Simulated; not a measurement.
The same path of Cl3HSi + H4OSi (11 atoms, charge 0, multiplicity 1) was run twice with different band settings. Lost on the way: Si1–H2, O6–H11. Made: Si1–O6, H2–H11.

These are results of RKS PBE0-D4/6-31G*, not measurements.

Relaxed end points:

```xyz
11
Properties=species:S:1:pos:R:3
Si 0.525 0.176 -0.227
H 0.471 0.087 1.238
Cl 2.472 0.578 -0.736
Cl -0.638 1.688 -0.947
Cl 0.019 -1.598 -1.112
O -2.131 -0.422 1.070
Si -3.459 -0.948 0.196
H -3.490 -2.434 0.076
H -4.729 -0.512 0.846
H -3.334 -0.330 -1.143
H -2.098 -0.717 1.988
```

```xyz
11
Properties=species:S:1:pos:R:3
Si -0.213 -0.269 -0.769
H -0.734 1.194 2.857
Cl 1.430 -0.848 0.277
Cl -0.203 1.758 -0.972
Cl -0.168 -1.114 -2.626
O -1.530 -0.737 0.029
Si -3.141 -1.173 -0.003
H -3.243 -2.620 -0.315
H -3.695 -0.892 1.343
H -3.853 -0.376 -1.035
H -1.042 0.645 2.460
```

Common settings: movable images 7; climbing image yes; spring 5.0 eV/Å²; optimiser quadratic models (default); force threshold 0.03 eV/Å; iteration limit 60; end points relaxed.

| run | start path |
| --- | --- |
| 1 | through a guess of the saddle point |
| 2 | straight line |

What does each run give, and how far can it be trusted?

Run 1: converged after 39 iterations, highest image 1.462 eV above the first end. A structure lower than the first end lies on the path between it and the top, so the climb from that side starts below the end, which may itself be a saddle point or a shallow side well. Neighbouring images differ by up to 1.8 eV, so the band resolves the path poorly. A vibrational analysis at the climbing image gives one clearly imaginary mode, 1454i cm⁻¹: a first-order saddle point.
Run 2: converged after 34 iterations, highest image 1.462 eV above the first end. Neighbouring images differ by up to 1.5 eV, so the band resolves the path poorly. Another band between the same ends (7 images) ends at a top of the same energy, where a vibrational analysis finds 1 clearly imaginary mode.
The orbitals stay closed-shell, which can raise the energy where a bond breaks towards radicals; this wasn't checked here.

Wall time of the runs: PBE0-D4/6-31G* relaxation (2 runs, 11 atoms), 39 to 54 s each; PBE0-D4/6-31G* vibrational analysis, 2.2 min; PBE0-D4/6-31G* path search (2 runs, 11 atoms), 12 to 13 min each. They ran on 4 threads of Arm Neoverse V1. Launch command: `dft run input.yaml --threads 4 --pin off --max-ram 5120MiB --backend cpu --events-out ev --progress --plain --runs-dir out`. Each time covers all that its run computed. The hosts were shared, and the program was a development build.
